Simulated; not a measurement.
The numbers below are computed, except where a source is named.
Kinetic energies: the exact non-interacting value of the Kohn-Sham orbitals and orbital-free approximations, as 100 (|E| - |E exact|)/|E exact|, negative where the magnitude is too small. Species: Mg [Ne] 3s2; Re2+ [Xe] 4f14 5d5; Se4+ [Ar] 3d10 4s2; At2+ [Hg] 6p3. Level of theory: non-relativistic Kohn-Sham, LDA (Slater exchange, Perdew-Wang correlation), spin-polarised, spherical densities, point nucleus (a radial shooting solver on a logarithmic mesh with Libxc functionals). Every spin shell is full or empty, so the densities are truly spherical. Functionals are evaluated on that one density, not self-consistently.

| functional | Mg | Re2+ | Se4+ | At2+ |
|---|---|---|---|---|
| exact (hartree) | 198.540 | 15773.9 | 2392.18 | 21254.0 |
| Thomas-Fermi | -7.95 | -4.75 | -6.04 | -4.51 |
| von Weizsacker | -33.93 | -63.82 | -52.66 | -65.34 |
| TF + vW | +58.12 | +31.43 | +41.30 | +30.15 |
| TF + vW/9 | -0.61 | -0.73 | -0.78 | -0.66 |
| LC94 | +0.03 | -0.02 | -0.02 | +0.03 |
| Pearson | -2.01 | -0.89 | -1.15 | -0.81 |
| LKT | +33.91 | +16.27 | +22.30 | +15.55 |
| DePristo-Kress | -0.15 | -0.23 | -0.12 | -0.19 |

Cost: 4 timed runs behind this took 0.24 to 0.57 s of wall time each, on one thread (processor not recorded).
